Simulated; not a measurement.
Initial-state core-level shifts of neutral tennessine when its valence configuration changes from [Rn] 5f14 6d10 7s2 7p5. Calculated with a radial shooting solver on a logarithmic mesh with Libxc functionals: scalar-relativistic Kohn-Sham, PBE, spin-polarised, spherical densities, finite nucleus; open shells are filled with parallel spins first (spin-orbit coupling, left out, can overturn this in heavy ions); Fermi nuclear charge, rms radius 6.13 fm (estimated from 0.836 A^(1/3) + 0.57 fm). Shifts are changes of the shell-averaged eigenvalues in eV (positive: less bound); the change of the density at the nucleus, which sets a Mossbauer isomer shift, is in e/bohr^3, on a base of 6.518e+07.

5f13 6d10 7s2 7p6: 2s -16.021; 3p -17.040; 5p -14.414; 5d -13.622; density at nucleus +2190
5f14 6d10 7s1 7p6: 2s -2.315; 3p -2.324; 5p -2.318; 5d -2.307; density at nucleus -4672
5f14 6d9.5 7s2 7p5.5: 2s -2.575; 3p -2.541; 5p -2.453; 5d -2.443; density at nucleus +333
5f14 6d9 7s2 7p6: 2s -5.149; 3p -5.078; 5p -4.897; 5d -4.875; density at nucleus +665
5f14 6d10 7s1.5 7p5.5: 2s -1.166; 3p -1.170; 5p -1.167; 5d -1.161; density at nucleus -2313

Timing: 6 timed runs behind this took 0.36 to 0.38 s of wall time each (median 0.37 s), on one thread (processor not recorded).
